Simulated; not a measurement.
Values are calculated unless marked as measured or tabulated.
Isoelectronic series with 6 electrons, all held in the configuration [He] 2s2 2p2, which need not be the ground one along the series. Level of theory: Dirac Kohn-Sham, PBE, spin-unpolarised, spherical densities, point nucleus; open shells are shared between the two j in proportion to 2j + 1 (a radial shooting solver on a logarithmic mesh with Libxc functionals). Total energies (hartree) and orbital eigenvalues (eV):

ion     E (hartree)      2p3/2      2p1/2      2s1/2
C         -37.76481    -5.2824    -5.2911   -13.7506
S10+     -335.77476  -471.1416  -472.8704  -514.4645
Sc15+    -599.05721  -960.5488  -966.4963  -1024.907
Fe20+    -939.83619  -1620.830  -1636.135  -1711.728
Ga25+   -1359.53690  -2452.516  -2485.501  -2578.775
Kr30+   -1859.96220  -3456.346  -3519.418  -3631.011
Nb35+   -2443.33358  -4633.242  -4743.916  -4874.617
Pd40+   -3112.34539  -5984.311  -6166.387  -6317.153
Sb45+   -3870.23537  -7510.842  -7795.782  -7967.767
Ba50+    -4720.8759  -9214.316  -9642.878  -9837.463
Pm55+    -5668.8931  -11096.40  -11720.62  -11939.46
Dy60+    -6719.8228  -13158.97  -14044.58  -14289.66
Lu65+    -7880.3190  -15404.10  -16633.57  -16907.28
Os70+    -9158.4349  -17834.07  -19510.43  -19815.67
Tl75+   -10564.0105  -20451.37  -22703.22  -23043.56
Rn80+   -12109.2211  -23258.73  -26246.78  -26626.61
Pa85+   -13809.3726  -26259.07  -30185.04  -30609.92
Cm90+   -15684.0975  -29455.56  -34574.57  -35051.63
Md95+   -17759.2285  -32851.52  -39489.98  -40028.60
Sg100+  -20069.8896  -36450.47  -45032.96  -45645.87
Rg105+  -22665.9402  -40255.99  -51348.04  -52053.27
Lv110+  -25622.4339  -44271.58  -58652.86  -59477.36

Time and hardware: 22 timed runs behind this took 0.04 to 0.05 s of wall time each (median 0.04 s), on one thread (processor not recorded).
